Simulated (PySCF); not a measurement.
Ionisation energy of Md⁺ by level of theory

Md⁺ [Rn] 5f13 7s1 (3F) → Md²⁺ [Rn] 5f13 (2F), as a difference of total energies. Calculation: PySCF 2.14, in cc-pVDZ-X2C (9s8p6d4f1g, 100 functions); the spin-free X2C one-electron Hamiltonian (Gaussian nucleus). The calculations carry no spin-orbit coupling.

```json
{"method": "UHF", "ionisation energy (eV)": "11.646"}
{"method": "M06-2X", "ionisation energy (eV)": "12.604"}
{"method": "TPSSh", "ionisation energy (eV)": "12.469"}
{"method": "revPBE", "ionisation energy (eV)": "12.736"}
```

The reference lies between the lowest fine-structure levels, while these numbers refer to the centres of the terms.

For comparison: 12.4 ± 0.4 eV (semi-empirical (NIST evaluation); NIST Atomic Spectra Database, ionization energies).
